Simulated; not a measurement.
Si III, configuration [He] 2s2 2p5 3s2 4s1 (not the ground configuration).

Method: non-relativistic Kohn-Sham, exchange-only B88, spin-polarised, spherical densities, point nucleus; open shells are filled with parallel spins first; computed with a radial shooting solver on a logarithmic mesh with Libxc functionals.

Energy parts (eV):
part                  energy
total              -7719.769
kinetic             7719.769
electron-nucleus  -17938.740
Hartree             3009.914
exchange            -510.711

Orbitals (lengths in bohr, moments of r in powers of bohr; r(max) is where P^2 peaks):
orbital	occ.	eigenvalue (eV)	r(max)	<r>
1s up	1	-1841.914	0.07298	0.1116
1s down	1	-1840.131	0.07295	0.1115
2s up	1	-186.9594	0.4484	0.5529
2s down	1	-183.5197	0.4497	0.5557
2p up	3	-145.3256	0.3770	0.5111
2p down	2	-141.5070	0.3790	0.5154
3s up	1	-36.1594	1.538	1.756
3s down	1	-35.5638	1.554	1.761
4s up	1	-12.9185	3.925	4.144

The highest occupied level is 4s up at -12.918 eV. The density falls to 0.001 e/bohr^3 at r = 4.71 bohr. The electron density at the nucleus is 1786 e/bohr^3. Spin moment in Bohr magnetons: 2. The spin density at the nucleus is 1.635 e/bohr^3 (1s -1.003, 2s 0.831, 3s 0.135, 4s 1.671), a Fermi contact field of 85.7 T.

Run time: the run behind this needed 0.08 s on one thread (processor not recorded).
